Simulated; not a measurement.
Cost and result for the atomization energy of C₂H₇BTe (11 atoms, 11 bonds).

```
atom   x (Å)   y (Å)   z (Å)
  B1   0.191  -1.406  -0.829
  C2   1.299  -0.638  -0.077
 Te3   0.190   1.000  -1.005
  C4  -1.051   1.365   0.692
  H5  -0.831  -1.685  -0.268
  H6   0.415  -1.837  -1.924
  H7   2.315  -0.597  -0.462
  H8   1.258  -0.467   0.996
  H9  -1.883   1.989   0.369
 H10  -0.479   1.871   1.466
 H11  -1.423   0.404   1.041
```

Total charge 0; spin multiplicity 1. Correlated methods include outer-core shells of Te, which these sets cover unevenly. Te takes the def2 core potential. The bonds changed during the relaxation, so this is another structure than the one it started from. Geometry: relaxed with PBE0-D4/def2-TZVP. It is one conformer, not always the lowest. Program: an electronic-structure code. All runs use 4 threads of an Arm Neoverse V2 on a shared host. Times are those of one run each, without the atoms' runs, and a repeat can differ threefold. Electronic energies, without spin–orbit coupling; frozen cores. CCSD(T)/CBS adds CCSD(T) − MP2 in def2-TZVPP to the MP2 limit, and its time is that of the two runs behind it. T1 = 0.011. With those shells the extrapolation isn't a true limit. B3LYP takes the VWN-RPA correlation (the form of Gaussian; ORCA's B3LYP/G).

CCSD(T)/CBS is a level of theory with its own doubt, some kJ/mol a heavy atom from the limit and from the frozen cores, so smaller differences don't rank the functionals.

```
                             level  functions  wall time  atomization (kJ/mol)  difference from CCSD(T)/CBS  per bond
   PBE-D4/def2-TZVPP (with forces)        241      2.4 s                3917.9                         60.0       5.4
                PBE0-D4/def2-TZVPP        241      2.8 s                3868.9                         11.0       1.0
 B3LYP-D4/def2-TZVPP (with forces)        241      4.4 s                3853.8                         -4.1      -0.4
r2SCAN-D4/def2-TZVPP (with forces)        241      4.7 s                3862.8                          4.9       0.4
                 B2PLYP/def2-TZVPP        241        6 s                3807.6                        -50.3      -4.6
                ωB97X-V/def2-TZVPP        241      7.5 s                3844.1                        -13.8      -1.3
  ωB97M-V/def2-TZVPP (with forces)        241       12 s                3844.5                        -13.4      -1.2
                    MP2/def2-QZVPP        463       21 s                3854.6                         -3.3      -0.3
                CCSD(T)/def2-TZVPP        241      3 min                3761.2                        -96.7      -8.8
                 CCSD(T)/CBS(def2)          –    3.4 min                3857.9                          0.0       0.0
```

From PBE to PBE0 (25 % exact exchange), in def2-TZVPP and without D4, the atomization energy moves by −45.1 kJ/mol: exact exchange takes away binding that semilocal exchange gives to molecules. The D4 term adds +39.1 kJ/mol with B3LYP and +20.2 kJ/mol with PBE0; it sums over pairs of atoms, weighted by their polarisabilities, and B3LYP, whose exchange is more repulsive, gets the larger term. In def2-TZVPP, CCSD(T) changes the Hartree–Fock value by +898.7 kJ/mol (the triples alone add +56.5 kJ/mol) and MP2 changes it by +935.2 kJ/mol; breaking electron pairs costs correlation energy, which Hartree–Fock lacks.

Spin–orbit coupling would lower the free Te atoms strongly, and the atomization energy with them, by more than many differences here.
